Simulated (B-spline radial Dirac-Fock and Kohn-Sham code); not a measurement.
**X-ray scattering factor of Tl⁺**

System: Tl⁺, [Xe] 4f14 5d10 6s2, inside a Watson sphere of charge -1 and radius 2.2 Å (a model of the Madelung potential; inside it an electron's potential energy is raised by 6.5 eV).

The run's input, task.json:

```json
{"items": [{
  "Z": 81,
  "q": 1,
  "cfg": [[1, 0, 2], [2, 0, 2], [2, 1, 6], [3, 0, 2], [3, 1, 6], [3, 2, 10], [4, 0, 2], [4, 1, 6], [4, 2, 10], [4, 3, 14], [5, 0, 2], [5, 1, 6], [5, 2, 10], [6, 0, 2]],
  "A": 205,
  "rrms": 5.4759,
  "watson": [-1, 2.2],
  "do": ["scatter"],
  "s": [0.0, 0.04, 0.05, 0.06, 0.07, 0.09, 0.11, 0.14, 0.17, 0.22, 0.27, 0.34, 0.43, 0.54, 0.67, 0.84, 1.05, 1.32, 1.65, 2.07, 2.59, 3.24, 4.06],
  "pz": [0, 0.1, 0.2, 0.3, 0.4, 0.5, 0.6, 0.8, 1.0, 1.2, 1.4, 1.6, 1.8, 2.0, 2.5, 3.0, 4.0, 5.0, 7.0, 10.0, 15.0, 20.0, 30.0, 40.0, 60.0, 100.0],
  "hv_scatter": [1000, 8047.8, 10000, 30000, 50000, 100000, 200000, 500000]
}]}
```

Run with: `python xray_run.py task.json out`

Method: relativistic Hartree-Fock (Dirac-Fock) wave functions, averaged over the configuration. Computed with a radial finite-basis atomic code. f₀ is the Fourier transform of the spherical electron density, S the Waller-Hartree incoherent function, and s = sin θ/λ.

```
s (Å⁻¹)      f₀       S
      0  80.000   0.000
   0.04  79.389   0.765
   0.05  79.054   1.164
   0.06  78.654   1.623
   0.07  78.192   2.129
   0.09  77.105   3.233
   0.11  75.836   4.389
   0.14  73.682   6.095
   0.17  71.342   7.708
   0.22  67.292  10.228
   0.27  63.302  12.659
   0.34  58.088  15.975
   0.43  52.206  20.021
   0.54  46.227  24.623
   0.67  40.502  29.467
   0.84  34.437  34.575
   1.05  28.363  39.475
   1.32  22.460  44.678
   1.65  17.885  50.086
   2.07  14.717  55.784
   2.59  12.124  60.959
   3.24   9.261  65.200
   4.06   6.661  68.730
```

f₀ starts at the number of electrons, 80, and has fallen to half at s ≈ 0.68 Å⁻¹. The sum of ⟨r²⟩ over the electrons is 52.72 bohr².
